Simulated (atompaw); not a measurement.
P: PAW (atompaw) pseudisation with PBE, non-relativistic reference atom.

phosphorus, PAW, made with atompaw 4.2.0.5 (PBE, non-relativistic). Core [Ne], reference 3s1.5 3p3.5. Waves: 3s (bound): rc 0.55 bohr; 3s channel at -0.1 Ry: rc 0.55 bohr; 3p (bound): rc 2.00 bohr; 3p channel at 0.15 Ry: rc 2.00 bohr. Local part: bessel scheme, radius 1.80 bohr. Core correction: smooth core density matched at 1.25 bohr. Augmentation charge: gaussian compensation charge, radius 1.55 bohr; PAW radius 2.00 bohr; waves and projectors: custom rrkj vanderbiltortho.

All-electron outer shells of the reference configuration (PBE, non-relativistic, ld1.x):

```csv
shell,level (eV),outermost node (bohr),outermost maximum (bohr)
2p,-125.27,–,0.36
3s,-14.25,0.66,1.58
3p,-5.80,0.64,1.83
```

Question: Does the generator finish with these settings?

Answer: Yes, a potential is produced.

Question: Estimate the cutoffs (Ry, on a coarse ladder) from which the occupation-weighted sum of valence levels, in a spherical-Bessel basis at the reference potential, stays within 10 and 1 mRy of its value at 400 Ry.

Answer: 70 Ry and 110 Ry.

Question: Does the potential have ghost states?

Answer: Ghost state, extra bound levels that the all-electron valence spectrum of the same l lacks: s at -95.3 eV. A true bound ghost makes a file unfit for plane-wave use.

Question: Is the overlap operator S = 1 + Σ q|β⟩⟨β| positive definite (Bessel basis up to 400 Ry)?

Answer: Yes: its lowest eigenvalue is 0.82 (s channel).

Question: Which valence shell sets the plane-wave cutoff?

Answer: 3s: its level needs 100 Ry to come within 1 mRy, against 15 Ry for 3p.

The atompaw run behind this needed 0.36 s (wall time) on one thread (processor not recorded).
